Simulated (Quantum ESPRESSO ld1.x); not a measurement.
Q: All-electron atom: At70+ in [Ne] 3s2 3p3. All-electron calculation, Dirac Kohn-Sham, LDA (Slater exchange, VWN5 correlation), spin-unpolarised, spherical densities, point nucleus; open shells fill j = l - 1/2 first. Program: ld1.x of Quantum ESPRESSO 7.5. Some entries of the table are withheld. Estimate them.

| orbital | occ. | eigenvalue (hartree) | r(max) (bohr) | <r> (bohr) |
|---|---|---|---|---|
| 1s1/2 | 2 | -3743.3826 | 0.0093 | 0.01528 |
| 2s1/2 | 2 | -854.8780 | 0.054 | 0.06293 |
| 2p1/2 | 2 | (1) | 0.040 | 0.05140 |
| 2p3/2 | 4 | (2) | 0.047 | 0.06040 |
| 3s1/2 | 2 | -343.2449 | 0.146 | 0.1538 |
| 3p1/2 | 2 | -335.3310 | (3) | 0.1437 |
| 3p3/2 | 1 | -309.0973 | (4) | 0.1572 |
| 3d3/2 | 0 | (5) | (6) | 0.1339 |
| 3d5/2 | 0 | (7) | (8) | 0.1381 |
| 4s1/2 | 0 | -182.1673 | 0.291 | 0.2881 |
| 4p1/2 | 0 | (9) | 0.284 | 0.2796 |
| 4p3/2 | 0 | (10) | 0.303 | 0.2979 |

A: 
(1) 2p1/2 eigenvalue (hartree): -833.2719
(2) 2p3/2 eigenvalue (hartree): -735.6667
(3) 3p1/2 r(max) (bohr): 0.136
(4) 3p3/2 r(max) (bohr): 0.150
(5) 3d3/2 eigenvalue (hartree): -299.0590
(6) 3d3/2 r(max) (bohr): 0.114
(7) 3d5/2 eigenvalue (hartree): -293.0936
(8) 3d5/2 r(max) (bohr): 0.117
(9) 4p1/2 eigenvalue (hartree): -178.7973
(10) 4p3/2 eigenvalue (hartree): -168.3708

Cost: the run behind this needed 0.72 s of wall time on one thread (processor not recorded).
